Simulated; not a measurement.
Reaction (cleavage of the Si–Ge bond): `[CH3][Ge]([SiH3])([Cl])[Cl]` + `BN[SiH2]C` → `BN([SiH3])[SiH2]C` + `[CH3][GeH]([Cl])[Cl]`

Calculated with an electronic-structure code (gas phase, PBE0-D4/def2-TZVP geometries, no zero-point term in ΔE). CCSD(T)/CBS is the MP2 limit (def2-TZVPP, def2-QZVPP) plus CCSD(T) − MP2 in def2-TZVPP, frozen cores. This one scheme is used for every species. Functionals use def2-TZVPP. HSE06 is defined as in plane-wave codes. For Ge outer-core shells are correlated without core-valence functions, which leaves a few kJ/mol of doubt a bond. Scalar relativity is left out up to krypton. One conformer a species, not always the lowest.

Is it downhill or uphill in electronic energy at CCSD(T)/CBS, and by how much? (Best estimate.)

The calculation gave: Downhill: ΔE = -20.9 kJ/mol.

What do these levels give: r2SCAN-D4, B97M-V, BHLYP-D4, ωB97M-V, PBE-QIDH, PBE0, r2SCAN0, HSE06, CCSD/def2-SVP, HF/def2-TZVPP, MP2/def2-QZVPP, CCSD/CBS(def2)? (Estimate.)

Computed: r2SCAN-D4 -14.4, B97M-V -20.5, BHLYP-D4 -22.5, ωB97M-V -21.7, PBE-QIDH -19.4, PBE0 -7.7, r2SCAN0 -17.2, HSE06 -7.6, CCSD/def2-SVP -23.0, HF/def2-TZVPP -31.1, MP2/def2-QZVPP -26.3, CCSD/CBS(def2) -21.9 kJ/mol.

What do rigid-rotor, harmonic-oscillator terms from PBE0-D4/def2-TZVP frequencies (298.15 K, 1 bar) make of the CCSD(T)/CBS value? (An estimate is asked.)

Computed: ΔZPE = -4.7 kJ/mol, ΔH = -27.8 kJ/mol, ΔS = -15 J/(mol·K), ΔG = -23.4 kJ/mol. Modes under 50 cm⁻¹ make the entropy rough.

Largest T1 diagnostic among the species: 0.012.

From r2SCAN to r2SCAN0 (25 % exact exchange), in def2-TZVPP and without D4, ΔE moves by −3.3 kJ/mol. The D4 term adds −3.6 kJ/mol with B3LYP and −1.7 kJ/mol with PBE0; it sums over pairs of atoms, weighted by their polarisabilities, and B3LYP, whose exchange is more repulsive, gets the larger term. Leaving LDA and LC-ωPBE aside and taking each functional with its dispersion term where it has one, the values, not all of them listed here, spread over 19.9 kJ/mol, from BHLYP-D4 to PBE-D4. LDA lies −8.0 kJ/mol from PBE without D4.

B3LYP here is the variant with VWN-RPA as its local correlation; programs differ in this.

Wall times of runs on species here (8 to 15 atoms): BHLYP-D4/def2-TZVPP single point (4 runs), 1.1 to 5.5 s each on 2 to 4 threads, plus one NVIDIA H100 GPU for 2 of the runs; B97M-V/def2-TZVPP single point (4 runs), 2.4 to 14 s each on 2 to 4 threads, plus one NVIDIA H100 GPU for 2 of the runs; CCSD(T)/def2-SVP single point (4 runs), 1.4 to 13 s each on 2 to 4 threads, plus one NVIDIA H100 GPU for one of the runs; PBE0-D4/def2-TZVP vibrational analysis (4 runs), 40 s to 3.8 min each on 2 to 4 threads, plus one NVIDIA H100 GPU for 2 of the runs. They ran on AMD EPYC 7R13 or AMD EPYC 9R45 (where recorded). Some hosts and some GPUs were shared with other jobs. The program was a development build.
